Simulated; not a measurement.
C7H14 can be A, `C=C(C)CC(C)C`, or B, `C[C@@H]1CCC[C@@H]1C`.

Program: an electronic-structure code. Geometries: PBE0-D4/def2-TZVP. ΔE: electronic, gas phase. CBS: MP2 limit from def2 TZ/QZ plus the TZ coupled-cluster correction, frozen cores. Functionals use def2-TZVPP. B3LYP here is the variant with VWN-RPA as its local correlation; programs differ in this. One conformer a species, not always the lowest.

A:

Z-matrix (Å, degrees):
```
C
C 1 1.495
H 1 1.094 2 111.2
H 1 1.095 2 110.3 3 -117.8
H 1 1.091 2 111.9 3 121.6
C 2 1.507 1 116.8 3 55.4
C 2 1.329 1 121.9 3 -124.6
C 6 1.533 2 114.3 1 -103.5
H 6 1.095 2 109.4 1 135.1
H 6 1.097 2 109.7 1 18.7
H 7 1.085 2 121.5 1 -178.6
H 7 1.084 2 121.6 1 1.3
C 8 1.521 6 110.1 2 -177.8
C 8 1.521 6 112.4 2 58.0
H 8 1.097 6 107.0 2 -60.2
H 13 1.093 8 111.5 6 56.6
H 13 1.095 8 110.7 6 -63.3
H 13 1.093 8 111.2 6 177.1
H 14 1.092 8 111.6 6 -60.3
H 14 1.095 8 110.9 6 60.3
H 14 1.093 8 110.8 6 179.7
```

B:

Z-matrix (Å, degrees):
```
C
C 1 1.522
H 1 1.094 2 111.8
H 1 1.093 2 110.4 3 -119.5
H 1 1.092 2 111.8 3 120.7
C 2 1.537 1 113.6 3 -55.7
C 2 1.529 1 111.9 3 58.5
H 2 1.095 1 108.5 3 -178.8
C 6 1.534 2 103.7 1 78.3
C 6 1.515 2 116.4 1 -48.1
H 6 1.098 2 106.2 1 -168.4
C 7 1.538 2 105.0 1 -81.9
H 7 1.094 2 109.2 1 160.2
H 7 1.093 2 112.8 1 41.3
H 9 1.092 6 111.6 2 151.7
H 9 1.094 6 109.7 2 -90.6
H 10 1.093 6 111.4 2 63.5
H 10 1.093 6 110.9 2 -177.1
H 10 1.094 6 111.6 2 -57.2
H 12 1.092 7 111.3 2 -144.0
H 12 1.092 7 110.9 2 97.8
```

Problem. Which is lower in electronic energy at CCSD(T)/CBS, and by how much? (Best estimate.)

Solution. The calculation gave: B, by 56.6 kJ/mol.

Problem. Give E(B) − E(A) in kJ/mol with r2SCAN-D4, B3LYP-D4, MP2/def2-TZVPP, CCSD(T)/def2-SVP, CCSD(T)/def2-TZVPP, PBE0-D4, B2PLYP. (Best estimate.)

Solution. The program gave: r2SCAN-D4 -55.8, B3LYP-D4 -43.5, MP2/def2-TZVPP -66.3, CCSD(T)/def2-SVP -62.2, CCSD(T)/def2-TZVPP -58.3, PBE0-D4 -68.4, B2PLYP -47.3. None reverses the order clearly.

Largest T1 diagnostic: 0.009.

Leaving LDA and LC-ωPBE aside and taking each functional with its dispersion term where it has one, the values, not all of them listed here, spread over 42.3 kJ/mol, from PBE-QIDH to BLYP-D4. LDA lies −25.4 kJ/mol from PBE without D4. The D4 term adds −5.7 kJ/mol with B3LYP and −2.7 kJ/mol with PBE0; it sums over pairs of atoms, weighted by their polarisabilities, and B3LYP, whose exchange is more repulsive, gets the larger term.

Wall-clock times of runs on species here (21 atoms): BLYP-D4/def2-TZVPP single point (2 runs), 3 to 3.5 s each; B3LYP-D4/def2-TZVPP single point (2 runs), 3.9 to 4.4 s each; LC-wPBE/def2-TZVPP single point (2 runs), 4.3 to 5.5 s each; r2SCAN-D4/def2-TZVPP single point (2 runs), 4.6 to 5.5 s each; PBE0-D4/def2-TZVP relaxation (2 runs), 12 to 35 s each; CCSD(T)/def2-TZVPP single point (2 runs), 28 to 30 s each. They ran on one NVIDIA H100 GPU, with 2 threads of AMD EPYC 7R13. The hosts and some GPUs were shared, so the times are rough. The program was a development build.
